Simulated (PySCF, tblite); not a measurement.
Isomers of C8H6N (doublet state), one GFN2-xTB conformer each. Single-point energies are computed at B3LYP/pcH-1 (PySCF, gas phase, no added dispersion term), electronic only. GFN2-xTB treats the open shell by occupation alone, and not every SCF solution was tested for stability.

```tsv
SMILES	GFN2-xTB relative energy (kcal/mol)
[CH2]C#Cc1ccccn1	0.0
C=C1[C]=CC(CC#N)=C1	47.6
[H]/[C]=C1\C=CC(CC#N)=C1	42.0
```

Conformers: `[CH2:1]=[C:2]1[C:3]=[CH:4][C:5]([CH2:6][C:7]#[N:8])=[CH:9]1` (doublet state) with C4–C5–C6–C7 -66°; `[H]/[C:1]=[C:2]1\[CH:3]=[CH:4][C:5]([CH2:6][C:7]#[N:8])=[CH:9]1` (doublet state) with C4–C5–C6–C7 66°.

Question: What does B3LYP/pcH-1 give for the same structures?

Answer: 
| SMILES | B3LYP/pcH-1 E (Eh) | B3LYP/pcH-1 (kcal/mol) | GFN2-xTB (kcal/mol) | point group |
| --- | --- | --- | --- | --- |
| [CH2]C#Cc1ccccn1 | -363.13056 | 0.0 | 0.0 | Cs |
| [H]/[C]=C1\C=CC(CC#N)=C1 | -363.08240 | 30.2 | 42.0 | C1 |
| C=C1[C]=CC(CC#N)=C1 | -363.07440 | 35.2 | 47.6 | C1 |

Both levels put the same isomer lowest; measured from each level's own lowest isomer, the values differ by up to 12.4 kcal/mol (C=C1[C]=CC(CC#N)=C1: 47.6 against 35.2). 

Question: What happens when harmonic zero-point energies from GFN2-xTB frequencies are added?

Answer: 
```json
{"SMILES": "[CH2]C#Cc1ccccn1", "ZPE (kcal/mol)": "67.9", "electronic (kcal/mol)": "0.0", "with ZPE (kcal/mol)": "0.0"}
{"SMILES": "[H]/[C]=C1\\C=CC(CC#N)=C1", "ZPE (kcal/mol)": "67.8", "electronic (kcal/mol)": "30.2", "with ZPE (kcal/mol)": "30.1"}
{"SMILES": "C=C1[C]=CC(CC#N)=C1", "ZPE (kcal/mol)": "68.3", "electronic (kcal/mol)": "35.2", "with ZPE (kcal/mol)": "35.6"}
```

The zero-point energies span 0.5 kcal/mol. The order is unchanged.

Wall time of the runs with 15 atoms in the input: PySCF (3 runs), 85 s to 3 min each. They ran on one thread of AMD EPYC or Arm Neoverse V2. The times give a sense of scale. The hosts were shared, so the times are rough.
